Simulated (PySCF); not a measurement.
Results of a calculation; reference values are marked as such.
**GaSiAs2H6O**

The system: GaSiAs2H6O, a small molecule (built as: end group OSiH2); neutral, doublet. The structure, one conformer, was relaxed in the gas phase by PBE0-D3(BJ)/def2-SVP. No frequency run checks that it is a minimum.

SMILES: [SiH2][O][Ga]([AsH2])[AsH2]

```xyz
11

As   -0.868    0.362    2.182
Ga   -0.534   -0.206   -0.150
As   -2.079   -0.948   -1.849
O     1.161   -0.083   -0.746
Si    2.686    0.184   -0.159
H     0.263   -0.584    2.578
H    -1.927   -0.728    2.317
H    -1.632    0.186   -2.764
H    -3.207   -0.119   -1.241
H     2.648    1.068    1.061
H     3.522    0.840   -1.218
```
Atom numbers follow the order of the file, from 1.

EPR values by unrestricted B3LYP, IGLO-III on O Si, def2-TZVP-core on As Ga, pcH-1 on H (-core: s and p functions uncontracted, three tight s functions added).

(1) Predict g and the largest hyperfine couplings. Where does the spin sit?

(2) How do the isotropic couplings move with BHandHLYP?

Answers

(1) g = 1.9995, 2.0020, 2.0040. The spin sits on Si5 (85 %, bonded to 1 O + 2 H) by Mulliken populations.
```csv
atom,isotope,isotropic (MHz),"dipolar, principal values (MHz)"
Si5,29Si,-616.1,"-144.7, 72.2, 72.5"
H11,1H,104.9,"-7.9, 0.2, 7.7"
H10,1H,99.4,"-7.9, 0.1, 7.8"
O4,17O,-27.6,"-28.0, 13.4, 14.5"
Ga2,69Ga,8.4,"-5.7, -4.8, 10.5"
H8,1H,1.6,"-0.6, -0.5, 1.1"
```

(2) Si5 -616.1 to -648.7 MHz, H11 104.9 to 107.5 MHz, H10 99.4 to 103.0 MHz, O4 -27.6 to -33.6 MHz.

Hyperfine couplings lack scalar relativity, which matters from Cu on.

Cost: of two timed runs behind this (inputs of 11 atoms), the shorter took 14 min of wall time and the longer 16 min, on one thread of Arm Neoverse V1. The hosts were shared with other jobs.
